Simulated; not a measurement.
Charge is removed step by step from the 6d5/2 level of Cn, starting from [Rn] 5f14 6d(3/2: 4, 5/2: 6) 7s2. Method: Dirac Kohn-Sham, PBE, spin-unpolarised, spherical densities, point nucleus; computed with a radial shooting solver on a logarithmic mesh with Libxc functionals.

| removed (e) | E - E(0) (eV) | eigenvalue (eV) | E minus straight line (eV) |
|---|---|---|---|
| 0 | 0.000 | -6.911 | 0.000 |
| 0.1 | 0.739 | -7.865 | -0.449 |
| 0.2 | 1.574 | -8.834 | -0.802 |
| 0.3 | 2.506 | -9.817 | -1.057 |
| 0.4 | 3.537 | -10.814 | -1.214 |
| 0.5 | 4.669 | -11.824 | -1.270 |
| 0.6 | 5.903 | -12.847 | -1.224 |
| 0.7 | 7.239 | -13.882 | -1.075 |
| 0.8 | 8.680 | -14.930 | -0.823 |
| 0.9 | 10.225 | -15.988 | -0.464 |
| 1 | 11.878 | -17.059 | 0.000 |

Removing the whole electron costs 11.878 eV by Delta-SCF, against 6.911 eV from minus the eigenvalue at the starting occupation. Slater's transition state (half an electron removed) gives 11.824 eV. Integrating minus the eigenvalue over the occupation (Janak's theorem) gives 11.878 eV. The mean slope of the eigenvalue, de/dn, is 10.1 eV per electron.

Run times: 11 timed runs behind this took 0.35 to 0.48 s of wall time each (median 0.45 s), on one thread (processor not recorded).
